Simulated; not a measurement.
The numbers below are computed, except where a source is named.
Q: Coulomb parameter of the 5f shell of the nobelium ion No2+ in the model configuration [Rn] 5f12.5 6d1.5, as a second difference U = [E(n + 0.5) + E(n - 0.5) - 2 E(n)] / (0.5)^2 with all orbitals relaxed. "Bare": the charge of the atom changes with n. "Screened": the 6d shell takes up the change at fixed total charge, which measures U(5f,5f) + U(6d,6d) - 2 U(5f,6d). Code: a radial shooting solver on a logarithmic mesh with Libxc functionals. Model: Dirac Kohn-Sham, LDA (Slater exchange, Perdew-Wang correlation), spin-unpolarised, spherical densities, point nucleus; open shells are shared between the two j in proportion to 2j + 1. Estimate both.

A: U(bare) = 15.081 eV, U(screened by 6d) = 3.469 eV.

Run times: 5 timed runs behind this needed 0.3 to 0.32 s of wall time each (median 0.31 s), on one thread of Arm Neoverse N1. The hosts were shared with other jobs.
